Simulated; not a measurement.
Species: GeTe, charge 0, triplet. This triplet is an excited state, 2.1 eV above the singlet at CCSD(T)/def2-QZVPP. GeTe (SMILES [Ge]=[Te], triplet).
B3LYP-D3(BJ)/def2-TZVP minimum from the program:
```xyz
2

Ge     0.0000     0.0000    -1.6237
Te     0.0000     0.0000     0.9992
```
Charge 0, spin multiplicity 3.

Total energies in def2-TZVPP, 10 correlated electrons, 23 frozen orbitals. Open shells are spin-unrestricted; no spin-orbit coupling. Cores are frozen in correlated methods (noble-gas shells, and filled d and f shells in the p block). Past Kr the def2 sets carry scalar-relativistic core potentials. Spin-orbit terms, left out, reach several kcal/mol for Br and I, and more for heavier atoms. The UHF reference of GeTe ([Ge]=[Te], triplet) is spin-contaminated (<S^2> up to 0.03 over the pure value in the sets run). The spin of GeTe ([Ge]=[Te], triplet) was assumed, and the state is the lowest solution found for it. Its single determinant excites π to π* in one plane only, which breaks the axial symmetry: a proper state mixes both planes equally. The largest double amplitude grows from 0.07 in CCSD to 0.41 in CCSDT, so the state is multiconfigurational, and CCSDT(Q) is itself uncertain here.

| method | program | energy (Eh) | minus CCSDT(Q) (mEh) |
|---|---|---|---|
| HF | unnamed code | -2342.36801 | 215.02 |
| MP2 | unnamed code | -2342.53756 | 45.48 |
| CCSD | unnamed code | -2342.56703 | 16.00 |
| CCSD(T) | unnamed code | -2342.57724 | 5.79 |
| CCSDT(Q) | unnamed code | -2342.58303 | 0.00 |

Rough core times of the program's runs on a shared machine: CCSD(T) 3 min, CCSDT(Q) 10 min.
